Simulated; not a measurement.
Calculated with an electronic-structure code (gas phase, PBE0-D4/def2-TZVP geometries, no zero-point term in ΔE). CCSD(T)/CBS adds triple-zeta CCSD(T) − MP2 to the extrapolated MP2 energy (def2 sets, frozen cores). DFT in def2-TZVPP. B3LYP here is the variant with VWN-RPA as its local correlation; programs differ in this. One conformer a species, not always the lowest.

Reaction (substitution at a C–O bond): `C[O][Al]([Cl])[O]C` + `N=C(O)Cl` → `C/N=C(/O)Cl` + `C[O][Al]([OH])[Cl]`

```csv
level,ΔE (kcal/mol),difference from CCSD(T)/CBS
PBE-D4,-9.2,-0.1
r2SCAN-D4,-8.7,0.4
PBE0-D4,-8.9,0.2
B3LYP-D4,-7.8,1.3
ωB97X-V,-7.7,1.4
ωB97M-V,-8.1,1.0
B2PLYP,-8.3,0.8
PBE,-9.0,0.1
r2SCAN,-8.6,0.5
PBE0,-8.7,0.4
B3LYP,-7.5,1.6
HF/def2-TZVPP,-4.9,4.2
MP2/def2-TZVPP,-10.1,-1.0
SCS-MP2/def2-TZVPP,-8.7,0.4
CCSD/def2-TZVPP,-7.9,1.2
CCSD(T)/def2-TZVPP,-8.5,0.6
HF/def2-QZVPP,-4.9,4.2
MP2/def2-QZVPP,-10.5,-1.4
SCS-MP2/def2-QZVPP,-9.1,0.0
HF/CBS(def2),-4.9,4.2
MP2/CBS(def2),-10.7,-1.6
CCSD/CBS(def2),-8.5,0.6
CCSD(T)/CBS,-9.1,0
```

Largest T1 diagnostic among the species: 0.013.

In def2-TZVPP, CCSD(T) changes the Hartree–Fock value by −3.6 kcal/mol (the triples alone add −0.6 kcal/mol) and MP2 changes it by −5.2 kcal/mol.

CCSD(T)/CBS has its own doubt, a few kJ/mol and more with outer-core shells, so smaller differences from it don't rank the levels.

Wall-clock times of runs on species here (6 to 12 atoms): PBE-D4/def2-TZVPP single point (4 runs), 1.7 to 3.9 s each on 2 to 4 threads, plus one NVIDIA H100 GPU for one of the runs; PBE0-D4/def2-TZVP vibrational analysis (3 runs), 58 s to 3.1 min each on 2 to 4 threads. They ran on various AMD EPYC, Arm Neoverse and Intel Xeon processors. The hosts and some GPUs were shared, so the times are rough. The program was a development build.
